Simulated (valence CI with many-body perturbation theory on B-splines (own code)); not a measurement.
## Run record, At⁶⁴⁺

Calculated by relativistic CI+MBPT: three valence electrons over a frozen Dirac-Fock core [Ar], a basis of 6 s, 6 p, 5 d, 5 f, 1 g functions for each j, with the one-electron correlation potential Σ1 (screened to all orders), the two-electron term Σ2, the three-electron term Σ3, Breit, model QED; selected single and double excitations, second order for the rest, scaled by the run's own slope (own B-spline code, finite nucleus).

Command, and the settings that its task file holds:

```sh
python run_cv.py task.json out
```

```
atom At  Z=85  mass_number=210  rms_radius_fm=5.5391
core [Ar]
valence 3d3
avg = 1
basis = S
breit = 1
cap = 10000
capref = 1200
cscale = 1
de = 0.0
dress = 0
eps = 2e-08
extrap = 1
h = 0.27
hh = 1
l2 = 3
lcore = 6
maxit = 60
n2 = 5
natural = 1
nlev = 21
nno = [3, 3, 3, 3, 1]
nroot = 26
nsp = [3, 3, 2, 2, 0]
pt2 = 1
qed = 1
rpa = 1
s1 = 1
s2 = -1
s3 = 1
screen = 1
tol = 2e-05
whole = 1
```

It took 24 s on 1 thread of Arm Neoverse N1 (shared host).

Log. The first blocks belong to the next ion, which gives the ionisation energy. Fields: 2J, parity (1 odd), roots, reference size, generating configurations, candidates as configurations/state functions, variational space P, stored matrix elements, Davidson steps; e2 is the range of second-order energies in hartree. The first line gives the box (bohr), its intervals, the orbitals and the steps of their self-consistent field. Window is the range of levels sought, series limit the energy at which the first omitted orbital would enter, core excitation an estimate of the first excitation out of the core, left out the lowest levels not solved, and shifts from estimates the range by which levels moved from their first estimate, all in cm⁻¹.

```
rmax 1.8 intervals 55 orbitals 40 references ['3d3', '3d2 4s', '3d2 4p'] scf 2 t 1.1
2J=4 par=0 roots 2 ref 42 generators 2 cand 293/293 P 312/312 nnz 0 it 0
2J=4 par=0 roots 2 ref 42 generators 3 cand 23/23 P 332/332 nnz 0 it 0
   second order: generators 3 cand 3/3 e2 -0.00000 -0.00000
2J=0 par=0 roots 2 ref 17 generators 2 cand 108/108 P 121/121 nnz 0 it 0
2J=0 par=0 roots 2 ref 17 generators 2 cand 4/4 P 123/123 nnz 0 it 0
   second order: generators 2 cand 2/2 e2 -0.00000 -0.00000
reference levels 431, estimated 16, window 2256487 1/cm; series limit 38412425, core excitation 2820608
2J=3 par=0 roots 4 ref 31 generators 4 cand 225/460 P 696/1739 nnz 0 it 3
2J=3 par=0 roots 4 ref 31 generators 4 cand 115/210 P 762/1882 nnz 0 it 4
   second order: generators 6 cand 792/1833 e2 -0.00000 -0.00000
2J=5 par=0 roots 4 ref 33 generators 3 cand 227/539 P 696/1997 nnz 0 it 4
2J=5 par=0 roots 4 ref 33 generators 3 cand 121/270 P 767/2177 nnz 0 it 4
   second order: generators 4 cand 426/1037 e2 -0.00000 -0.00000
2J=9 par=0 roots 2 ref 18 generators 3 cand 219/451 P 544/1397 nnz 0 it 3
2J=9 par=0 roots 2 ref 18 generators 3 cand 121/218 P 601/1527 nnz 0 it 4
   second order: generators 3 cand 64/88 e2 -0.00000 -0.00000
2J=7 par=0 roots 3 ref 25 generators 2 cand 221/522 P 650/1816 nnz 0 it 3
2J=7 par=0 roots 3 ref 25 generators 2 cand 118/265 P 720/1994 nnz 0 it 4
   second order: generators 2 cand 48/87 e2 -0.00000 -0.00000
2J=1 par=0 roots 2 ref 19 generators 2 cand 189/283 P 620/990 nnz 0 it 0
2J=1 par=0 roots 2 ref 19 generators 2 cand 100/137 P 672/1074 nnz 0 it 0
   second order: generators 2 cand 48/53 e2 -0.00000 -0.00000
2J=11 par=0 roots 1 ref 6 generators 1 cand 180/287 P 374/847 nnz 0 it 0
2J=11 par=0 roots 1 ref 6 generators 1 cand 128/196 P 424/934 nnz 0 it 0
   second order: generators 1 cand 78/109 e2 -0.00000 -0.00000
left out: unestimated 3379142, estimated none, shifts from estimates -1 to 1
operators 1.8
```

The Davidson iterations converged. The settings are bad on purpose, so the numbers may not be properties of the ion.

The last digits are not significant, and no measured levels were compared; by estimate large intervals hold to a few tenths of a per cent, small ones and those within an open d or f shell to about a per cent. The list stops below the first excitations out of the core. Only levels of the ground parity were solved; by the run's estimate the other parity begins above the list, which can be wrong where configurations are misplaced.

```
Valence energy                            : -815.655 hartree
Ionisation energy                         : 7218.5 eV (NIST: 7230 ± 24 eV (theoretical))
Reference configurations for the orbitals : 3d3, 3d2 4s, 3d2 4p
Radial orbitals                           : 40
Box radius                                : 1.763 bohr
Largest variational space                 : 2177
Lowest levels                             : (3d3/2^3) J=3/2 0.00, (3d3/2^2 3d5/2) J=5/2 [a] 130.94, (3d3/2^2 3d5/2) J=3/2 138.89, (3d3/2^2 3d5/2) J=9/2 141.96, (3d3/2^2 3d5/2) J=7/2 143.41, (3d3/2^2 3d5/2) J=1/2 145.95, (3d3/2^2 3d5/2) J=5/2 [b] 176.08, (3d3/2 3d5/2^2) J=7/2 272.25, (3d3/2 3d5/2^2) J=9/2 277.84 eV
```

Levels are named by their leading jj configuration (3d3/2^4 stands for four electrons in 3d with j = 3/2), which in mixed levels can hold well under half, so a name can repeat and another be missing. Letters in brackets count levels of one name in rising energy.
